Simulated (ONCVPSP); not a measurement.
**Pseudopotential generation for radium (Ra): ONCV, PBE, scalar-relativistic.**

Input for ONCVPSP 4.0.1:

```
# ATOM AND REFERENCE CONFIGURATION
# atsym  z   nc   nv     iexc    psfile
  Ra 88.00   13    4        4      upf
#
#   n    l    f
    1    0    2.00
    2    0    2.00
    2    1    6.00
    3    0    2.00
    3    1    6.00
    3    2   10.00
    4    0    2.00
    4    1    6.00
    4    2   10.00
    4    3   14.00
    5    0    2.00
    5    1    6.00
    5    2   10.00
    6    0    2.00
    6    1    6.00
    6    2    0.50
    7    0    1.50
#
# PSEUDOPOTENTIAL AND OPTIMIZATION
# lmax
    2
#
#   l,   rc,      ep,       ncon, nbas, qcut
    0    3.05    0.00    3    7    3.30
    1    3.10    0.00    4    8    4.70
    2    4.00    0.00    4    8    2.50
#
# LOCAL POTENTIAL
# lloc, lpopt,  rc(5),   dvloc0
    4    5    1.95    0.00
#
# VANDERBILT-KLEINMAN-BYLANDER PROJECTORs
# l, nproj, debl
    0    2    3.20
    1    1    2.10
    2    1    3.80
#
# MODEL CORE CHARGE
# icmod, fcfact, rcfact
    0    0.00    0.00
#
# LOG DERIVATIVE ANALYSIS
# epsh1, epsh2, depsh
   -3.00    5.00    0.02
#
# OUTPUT GRID
# rlmax, drl
    6.00    0.01
#
# TEST CONFIGURATIONS
# ncnf
    4
# nvcnf
#   n    l    f
    4
    6    0    2.00
    6    1    6.00
    6    2    0.00
    7    0    2.00
#
    4
    6    0    2.00
    6    1    6.00
    6    2    0.00
    7    0    1.00
#
    4
    6    0    2.00
    6    1    6.00
    6    2    0.00
    7    0    0.00
#
    5
    6    0    2.00
    6    1    6.00
    6    2    0.00
    7    0    0.00
    7    1    2.00
#
```

Command:

```bash
oncvpsp.x < Ra.dat > Ra.out
```

The program printed (shortened: citation, most of the input echo, consistency checks and plot data are left out):

```
ONCVPSP  (Optimized Norm-Conservinng Vanderbilt PSeudopotential)
scalar-relativistic version 4.0.1

#   n    l    f        energy (Ha)
    1    0    2.00    -3.8308924E+03
    2    0    2.00    -7.0401331E+02
    2    1    6.00    -5.9287636E+02
    3    0    2.00    -1.7462624E+02
    3    1    6.00    -1.4342055E+02
    3    2   10.00    -1.1456491E+02
    4    0    2.00    -4.2836978E+01
    4    1    6.00    -3.2631850E+01
    4    2   10.00    -2.1757709E+01
    4    3   14.00    -1.0005118E+01
    5    0    2.00    -8.9008244E+00
    5    1    6.00    -5.8567124E+00
    5    2   10.00    -2.5337218E+00
    6    0    2.00    -1.2753505E+00
    6    1    6.00    -6.0096356E-01
    6    2    0.50    -4.4238502E-02
    7    0    1.50    -1.1717150E-01

Reference configufation results
  iterations    21
  all-electron total energy (Ha)   -2.49742740D+04

Begin loop to  construct optimized pseudo wave functions
and semi-local pseudopoentials for all angular momenta

Calculating optimized projector #   1

 for l=   0

    Fraction of norm inside rc  0.982968
    Optimizing pswf for qcut=   3.30 a_B^-1,  ecut=   5.44 Ha
    Residual kinetic energy error=  6.46D-06 Ha

    Energy error per electron        Cutoff
         Ha          eV             Ha
         0.01000     0.27211        1.72
         0.00100     0.02721        2.38
         0.00010     0.00272        3.00
         0.00001     0.00027        5.45

Calculating optimized projector #   2

 for l=   0

    Fraction of norm inside rc  0.119146
    Optimizing pswf for qcut=   3.30 a_B^-1,  ecut=   5.44 Ha
    Residual kinetic energy error=  3.41D-05 Ha

    Energy error per electron        Cutoff
         Ha          eV             Ha
         0.01000     0.27211        1.38
         0.00100     0.02721        2.41
         0.00010     0.00272        4.80
         0.00001     0.00027       11.30

Calculating optimized projector #   1

 for l=   1

    Fraction of norm inside rc  0.910417
    Optimizing pswf for qcut=   4.69 a_B^-1,  ecut=  11.01 Ha
    Residual kinetic energy error=  7.75D-08 Ha

    Energy error per electron        Cutoff
         Ha          eV             Ha
         0.01000     0.27211        2.54
         0.00100     0.02721        4.16
         0.00010     0.00272        7.18
         0.00001     0.00027        8.69

Calculating optimized projector #   1

 for l=   2

    Fraction of norm inside rc  0.502355
    Optimizing pswf for qcut=   2.50 a_B^-1,  ecut=   3.13 Ha
    Residual kinetic energy error=  3.09D-04 Ha

    Energy error per electron        Cutoff
         Ha          eV             Ha
         0.01000     0.27211        1.91
         0.00100     0.02721        2.70
         0.00010     0.00272        5.16
         0.00001     0.00027       13.41

Construct Vanderbilt / Kleinmman-Bylander projectors

B matrix Hermiticity error, ll=   0
   1   2    7.9860E-05

  Orthonormal projector coefficients  3.9709E+00  6.6871E-01

Pseudoatom total energy  -24.455178

Diagnostic tests using Vanderbilt-Kleinman-Bylander pseudopotentials
  1 or more projectors used as specified by nproj input data

   l    rcore       rmatch      e in        delta e   norm test  slope test

   0   3.0593756   3.1522649  -1.2753505   0.0000049   1.0001409   1.0001347
   0   3.0593756   3.1522649  -0.1171715   0.0000052   1.0000505   0.9999515

   1   3.1147754   3.2093468  -0.6009636  -0.0000002   0.9999989   1.0000000

   2   4.0044413   4.1260248  -0.0442385   0.0000001   1.0000005   1.0000003

 Testing for bound ghosts
   n   l    E NL Schr. Eq   E Basis Diag.   E Cutoff

   1   0       -1.275346       -1.275349     20.47
   2   0       -0.117166       -0.110606     20.47

   2   1       -0.600964       -0.600963     23.09

   3   2       -0.044238       -0.043095     16.06

 Testing for highly-localized positive-energy ghosts
       l    <radius>/rc     E Basis Diag.   E Cutoff

       0        0.512220        0.892856     20.47  WARNING - GHOST(+)

Test configuration 0

   n   l     f        eae           eps        diff
   1   0  2.0000-3830.89235845
   2   0  2.0000 -704.01331080
   2   1  6.0000 -592.87635686
   3   0  2.0000 -174.62623597
   3   1  6.0000 -143.42055496
   3   2 10.0000 -114.56491093
   4   0  2.0000  -42.83697806
   4   1  6.0000  -32.63184961
   4   2 10.0000  -21.75770941
   4   3 14.0000  -10.00511820
   5   0  2.0000   -8.90082444
   5   1  6.0000   -5.85671242
   5   2 10.0000   -2.53372178
   6   0  2.0000   -1.27535050   -1.27534556    4.94D-06
   6   1  6.0000   -0.60096356   -0.60096373   -1.72D-07
   6   2  0.5000   -0.04423850   -0.04423845    5.51D-08
   7   0  1.5000   -0.11717150   -0.11716633    5.17D-06

    Total energies and differences
      AE_ref= -2.49742740D+04  AE_tst= -2.49742740D+04  dif=  0.00D+00
      PS_ref= -2.44551776D+01  PS_tst= -2.44551776D+01  dif=  1.99D-13
      PSP excitation error= -1.99D-13

Test configuration 1

   n   l     f        eae           eps        diff
   1   0  2.0000-3830.90094581
   2   0  2.0000 -704.02254607
   2   1  6.0000 -592.88558064
   3   0  2.0000 -174.63541542
   3   1  6.0000 -143.42973143
   3   2 10.0000 -114.57413411
   4   0  2.0000  -42.84610549
   4   1  6.0000  -32.64098220
   4   2 10.0000  -21.76685889
   4   3 14.0000  -10.01426514
   5   0  2.0000   -8.90999178
   5   1  6.0000   -5.86590726
   5   2 10.0000   -2.54312686
   6   0  2.0000   -1.28497173   -1.28338031    1.59D-03
   6   1  6.0000   -0.60928112   -0.60892213    3.59D-04
   7   0  2.0000   -0.12059893   -0.12054222    5.67D-05

    Total energies and differences
      AE_ref= -2.49742740D+04  AE_tst= -2.49743103D+04  dif= -3.63D-02
      PS_ref= -2.44551776D+01  PS_tst= -2.44914918D+01  dif= -3.63D-02
      PSP excitation error=  2.78D-05

Test configuration 2

   n   l     f        eae           eps        diff
   1   0  2.0000-3831.11208771
   2   0  2.0000 -704.23353264
   2   1  6.0000 -593.09655715
   3   0  2.0000 -174.84636500
   3   1  6.0000 -143.64067711
   3   2 10.0000 -114.78508317
   4   0  2.0000  -43.05696922
   4   1  6.0000  -32.85182607
   4   2 10.0000  -21.97768594
   4   3 14.0000  -10.22508493
   5   0  2.0000   -9.12050053
   5   1  6.0000   -6.07626928
   5   2 10.0000   -2.75315950
   6   0  2.0000   -1.49371631   -1.49232143    1.39D-03
   6   1  6.0000   -0.81570177   -0.81504614    6.56D-04
   7   0  1.0000   -0.28321674   -0.28304912    1.68D-04

    Total energies and differences
      AE_ref= -2.49742740D+04  AE_tst= -2.49741101D+04  dif=  1.64D-01
      PS_ref= -2.44551776D+01  PS_tst= -2.42914369D+01  dif=  1.64D-01
      PSP excitation error=  1.02D-04

Test configuration 3

psatom: WARNING lschvkbb convergence error n,l,iter=   3   2   4
ea(ii),et,emin,emax -4.792853E-02 -5.272138E-02 -5.272138E-02 -5.272138E-02
run_config: WARNING for fully non-local PS atom, stg. 1
 WARNING no output for configuration 4

Test configuration 4

psatom: WARNING lschvkbb convergence error n,l,iter=   3   2   4
ea(ii),et,emin,emax -4.792853E-02 -5.272138E-02 -5.272138E-02 -5.272138E-02
run_config: WARNING for fully non-local PS atom, stg. 1
 WARNING no output for configuration 5
```

The run took about 4.6 s on one core of a shared server CPU.
